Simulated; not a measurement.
Task: Calculated with a radial shooting solver on a logarithmic mesh with Libxc functionals: scalar-relativistic Kohn-Sham, PBE, spin-unpolarised, spherical densities, finite nucleus; Fermi nuclear charge, rms radius of each element as measured or else 0.836 A^(1/3) + 0.57 fm. Each species is in its NIST ground configuration. Rank Ta2+, Au2+, Hg2+, Bi2+, Re2+, Pt2+, Ir2+, Os2+, At2+, Rn2+, W2+, Po2+, Tl2+, Hf2+, Pb2+ by mean radius of the outermost orbital (bohr), largest first.

Result: Bi2+ 2.62, Po2+ 2.48, At2+ 2.36, Tl2+ 2.27, Rn2+ 2.25, Pb2+ 2.18, Hf2+ 2.12, Ta2+ 1.99, W2+ 1.88, Re2+ 1.78, Os2+ 1.70, Ir2+ 1.62, Pt2+ 1.56, Au2+ 1.50, Hg2+ 1.44.

Cost: 30 timed runs behind this took 0.14 to 0.17 s of wall time each (median 0.15 s), on one thread (processor not recorded).
